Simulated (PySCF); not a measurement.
Atomic charges by several schemes

Compound: C4H6FNO.
Structure used (GFN2-xTB), in Å, numbered top down from 1:
```
atom  x, y, z in Å
C1    -1.8989    0.0716    0.4904
O2    -0.6265   -0.5511    0.6002
C3     0.3569   -0.0499   -0.2197
C4     1.6569   -0.8083    0.0285
F5    -0.0160   -0.2359   -1.5585
C6     0.5777    1.3943   -0.0457
N7     0.7564    2.5097    0.1191
H8    -1.8457    1.1302    0.7627
H9    -2.2949   -0.0248   -0.5240
H10   -2.5411   -0.4593    1.1883
H11    1.9731   -0.6548    1.0562
H12    1.4720   -1.8660   -0.1396
H13    2.4257   -0.4552   -0.6540
```

Density: PBE0/pcSseg-1 (PySCF); schemes: Mulliken, IAO, Hirshfeld and ESP-fitted. Isolated species at its GFN2-xTB geometry (one conformer only).

Question: Give the atomic charges in each scheme.

Answer: In e:

| atom | environment | Mulliken | IAO | Hirshfeld | ESP-fitted |
| --- | --- | --- | --- | --- | --- |
| C1 | methoxy carbon | -0.039 | -0.220 | -0.039 | -0.249 |
| O2 | ether oxygen | -0.475 | -0.358 | -0.122 | -0.292 |
| C3 | sp3 C–F carbon | +0.329 | +0.463 | +0.190 | +0.491 |
| C4 | methyl carbon | -0.182 | -0.429 | -0.122 | -0.630 |
| F5 | alkyl fluorine | -0.317 | -0.324 | -0.109 | -0.238 |
| C6 | nitrile carbon | +0.107 | +0.101 | +0.075 | +0.300 |
| N7 | nitrile nitrogen | -0.229 | -0.205 | -0.193 | -0.408 |
| H8 | methyl hydrogen | +0.122 | +0.143 | +0.043 | +0.129 |
| H9 | methyl hydrogen | +0.123 | +0.150 | +0.044 | +0.136 |
| H10 | methyl hydrogen | +0.134 | +0.171 | +0.060 | +0.162 |
| H11 | methyl hydrogen | +0.140 | +0.169 | +0.058 | +0.192 |
| H12 | methyl hydrogen | +0.145 | +0.172 | +0.058 | +0.208 |
| H13 | methyl hydrogen | +0.143 | +0.168 | +0.057 | +0.200 |

Mean size of the charges over all atoms: ESP-fitted 0.280 e, IAO 0.236 e, Mulliken 0.191 e, Hirshfeld 0.090 e. Each set sums to the total charge, 0, to within 0.001 e. The IAO scheme projects the occupied orbitals on a minimal set of polarised atomic orbitals and counts the electrons in each atom's part of it. The Hirshfeld scheme divides the density at each point in proportion to the densities of the neutral, spherically averaged free atoms.

Lowest charge. The schemes don't all agree: Mulliken O2 (-0.475); IAO C4 (-0.429); Hirshfeld N7 (-0.193); ESP-fitted C4 (-0.630).

Highest charge. All schemes agree: Mulliken C3 (+0.329); IAO C3 (+0.463); Hirshfeld C3 (+0.190); ESP-fitted C3 (+0.491).

Question: How many electrons does the IAO scheme count on C1?

Answer: Z − q = 6 − (-0.220) = 6.220.

Question: Sum the charges by element, for elements with more than one atom.

Answer: 
```
element  atoms  Mulliken     IAO  Hirshfeld  ESP-fitted
      C      4    +0.215  -0.085     +0.104      -0.088
      H      6    +0.806  +0.972     +0.319      +1.026
```

Timing: the PBE0/pcSseg-1 NMR shielding run behind this (13 atoms in its input) needed 12 s of wall time on one thread of Intel Xeon 6975P-C, with a peak memory of 0.7 GiB. The host was shared with other jobs, which can slow a run.
